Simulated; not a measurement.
Pu I, configuration [Rn] 5f4 7s2 7p2 (not the ground configuration). Method: Dirac Kohn-Sham, PBE, spin-unpolarised, spherical densities, point nucleus; open shells are shared between the two j in proportion to 2j + 1; computed with a radial shooting solver on a logarithmic mesh with Libxc functionals.

Unscreened Slater integrals over Kohn-Sham orbitals (cm^-1). Large and small components are both included.

integral,value
"F0(7p3/2,7p3/2)",39471
"F2(7p3/2,7p3/2)",21519
"F0(7p3/2,7p1/2)",42170
"G2(7p3/2,7p1/2)",21748
"F0(7p3/2,7s1/2)",45249
"G1(7p3/2,7s1/2)",23105
"F0(7p3/2,5f7/2)",51072
"F2(7p3/2,5f7/2)",8168.6
"G2(7p3/2,5f7/2)",1993.4
"G4(7p3/2,5f7/2)",1799.4
"F0(7p1/2,7p1/2)",45759
"F0(7p1/2,7s1/2)",50120
"G1(7p1/2,7s1/2)",32245
"F0(7p1/2,5f7/2)",58620
"G4(7p1/2,5f7/2)",2493.4
"F0(7s1/2,7s1/2)",56570
"F0(7s1/2,5f7/2)",71195
"G3(7s1/2,5f7/2)",4471.6
"F0(5f7/2,5f7/2)",157440
"F2(5f7/2,5f7/2)",78264
"F4(5f7/2,5f7/2)",50996
"F6(5f7/2,5f7/2)",37386

The calculation behind this needed 0.24 s of wall time on one thread (processor not recorded).
